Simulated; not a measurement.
`C[O][Sn]([F])([Cl])[N](C)C` and `C[O][SnH]([F])[Cl]` differ in one atom or group.

PBE0-D4/def2-TZVP geometries, multiplicity 1. Each molecule was computed in one conformer, which needn't be the lowest.

Elements past krypton have def2 core potentials.

| property | `C[O][Sn]([F])([Cl])[N](C)C` |
| --- | --- |
| HOMO energy (PBE/def2-TZVPP) / eV | -5.67 |
| LUMO energy (PBE/def2-TZVPP) / eV | -2.78 |
| HOMO energy (ωB97M-V/def2-TZVPP) / eV | -9.34 |
| HOMO–LUMO gap (PBE/def2-TZVPP) / eV | 2.89 |
| LUMO energy (ωB97M-V/def2-TZVPP) / eV | 0.25 |
| size of the dipole moment (PBE/def2-TZVPP) / D | 3.39 |

(1) Give the same properties after the change, and the shifts. (An estimate is asked.)

Answers

(1) The calculation gave: 
| property | `C[O][SnH]([F])[Cl]` | shift |
| --- | --- | --- |
| HOMO energy (PBE/def2-TZVPP) / eV | -6.87 | -1.20 |
| LUMO energy (PBE/def2-TZVPP) / eV | -2.60 | 0.18 |
| HOMO energy (ωB97M-V/def2-TZVPP) / eV | -10.88 | -1.54 |
| HOMO–LUMO gap (PBE/def2-TZVPP) / eV | 4.26 | 1.37 |
| LUMO energy (ωB97M-V/def2-TZVPP) / eV | 0.41 | 0.16 |
| size of the dipole moment (PBE/def2-TZVPP) / D | 1.64 | -1.75 |

With PBE0 the HOMO falls by 1.45 eV and the LUMO rises by 0.17 eV, so the gap widens by about 1.62 eV. PBE moves the HOMO by -1.20 eV and ωB97M-V by -1.54 eV. Dipoles are sizes alone; their direction can turn.

Positive LUMOs are unbound, so they and the gaps depend on the basis.

Wall-clock times of runs on species here (9 to 17 atoms): PBE0-D4/def2-TZVPP single point (2 runs), 2.4 to 2.8 s each on 3 to 4 threads, plus one NVIDIA H100 GPU for one of the runs; PBE0-D4/def2-TZVP vibrational analysis, 2 min on 4 threads. The processor wasn't recorded. Some GPUs were shared with other jobs. The program was a development build.
